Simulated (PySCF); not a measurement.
CH$_{6}$BClOSi (SMILES CB(Cl)O[SiH3]), singlet, at a GFN2-xTB geometry.

Here is a job for PySCF.
```python
from pyscf import gto, scf, dft, solvent

mol = gto.Mole()
mol.atom = '''
    B    -0.084255    0.488137    0.463124
    Cl    0.972733    1.835962    0.129081
    C    -1.047245    0.565566    1.724179
    H    -1.653847   -0.330285    1.826223
    H    -1.716166    1.420884    1.654151
    H    -0.479385    0.696079    2.643107
    O    -0.022900   -0.531420   -0.360838
    Si   -0.328724   -1.971191   -1.033584
    H    -1.357579   -2.671000   -0.259795
    H     0.952764   -2.667844   -0.983295
    H    -0.792176   -1.645237   -2.378586
'''
mol.basis = '6-31g'
mol.charge = 0
mol.spin = 0
mol.verbose = 4
mol.build()

mf = dft.RKS(mol)
mf.xc = 'b3lyp'
mf = mf.PCM()
mf.with_solvent.method = 'IEF-PCM'
mf.with_solvent.eps = 46.826
mf.kernel()
```

Task: Predict the dipole moment from B3LYP/6-31G, IEF-PCM(dimethylsulfoxide) in PySCF.

Result: 3.97 D

Task: What nuclear repulsion energy does B3LYP/6-31G, IEF-PCM(dimethylsulfoxide) give?

Result: 262.2334 Eh

Task: Predict the total energy from B3LYP/6-31G, IEF-PCM(dimethylsulfoxide).

Result: -891.5128 Eh

Task: Give the Mulliken (on the basis functions themselves) charges in atom order at the level B3LYP/6-31G, IEF-PCM(dimethylsulfoxide).

Result: B1 0.50, Cl2 -0.18, C3 -0.60, H4 0.15, H5 0.17, H6 0.17, O7 -0.74, Si8 0.86, H9 -0.12, H10 -0.10, H11 -0.10

Task: Predict the number of basis functions from B3LYP/6-31G, IEF-PCM(dimethylsulfoxide).

Result: 65

Task: What HOMO energy does B3LYP/6-31G, IEF-PCM(dimethylsulfoxide) give?

Result: -8.08 eV

Task: Roughly what does it cost on one core?

Result: around 16 core-seconds (rough).
